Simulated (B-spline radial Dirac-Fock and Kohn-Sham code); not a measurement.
Compton profile of Bh⁶²⁺

System: Bh⁶²⁺, 1s2 2s2 2p6 3s2 3p6 3d10 4s2 4p6 4d9 (predicted ground configuration).

The run's input, task.json:

```json
{"items": [{
  "Z": 107,
  "q": 62,
  "cfg": [[1, 0, 2], [2, 0, 2], [2, 1, 6], [3, 0, 2], [3, 1, 6], [3, 2, 10], [4, 0, 2], [4, 1, 6], [4, 2, 9]],
  "A": 270,
  "rrms": 5.9733,
  "do": ["scatter"],
  "s": [0.0, 0.05, 0.1, 0.15, 0.2, 0.25, 0.3, 0.35, 0.4, 0.45, 0.5, 0.6, 0.7, 0.8, 0.9, 1.0, 1.1, 1.2, 1.4, 1.6, 1.8, 2.0, 2.5, 3.0, 3.5, 4.0, 5.0, 6.0],
  "pz": [0, 0.1, 0.2, 0.3, 0.4, 0.5, 0.6, 0.8, 1.0, 1.2, 1.4, 1.6, 1.8, 2.0, 2.5, 3.0, 4.0, 5.0, 7.0, 10.0, 15.0, 20.0, 30.0, 40.0, 60.0, 100.0],
  "hv_scatter": [10000, 17479.3, 20000, 30000, 50000, 100000, 200000, 500000]
}]}
```

Launch: `python xray_run.py task.json out`

The computed values come from a radial B-spline solver: the impulse approximation on Dirac-Fock orbitals of the configuration average with a finite nucleus. pz is in atomic units of momentum; subshell profiles are per electron, for a selection of subshells; open shells are spread over both j values by their weights.

```
 pz   J total   J 2s1/2   J 2p3/2   J 4d3/2   J 4d5/2
  4     1.332    0.0203    0.0128    0.0404    0.0415
  5     1.261    0.0199    0.0127    0.0396    0.0406
  7     1.082    0.0191    0.0127    0.0357    0.0361
 10    0.7911    0.0174    0.0126    0.0236    0.0229
 15    0.4749    0.0139    0.0121   0.00621   0.00562
 20    0.3216    0.0102    0.0111   0.00250   0.00263
 30    0.1572   0.00453   0.00810   0.00195   0.00192
 40   0.08144   0.00171   0.00508  0.000822  0.000721
 60   0.02803  0.000496   0.00163  0.000104  7.60e-05
100  0.007216  0.000403  0.000174  3.48e-06  1.85e-06
```

Task: What is the peak value J(0), and which subshell contributes most to it?

Result: J(0) = 1.452. The 4d5/2 subshell gives the largest part, 16 %.

Mean momentum ⟨p⟩ by subshell (a.u.): 1s1/2 155, 2s1/2 54.8, 2p1/2 70.1, 2p3/2 49.5, 3s1/2 26.4, 3p1/2 31.3, 3p3/2 25.3, 3d3/2 30.2, 3d5/2 28.7, 4s1/2 15.5, 4p1/2 17.4, 4p3/2 15.2, 4d3/2 17.2, 4d5/2 16.6.
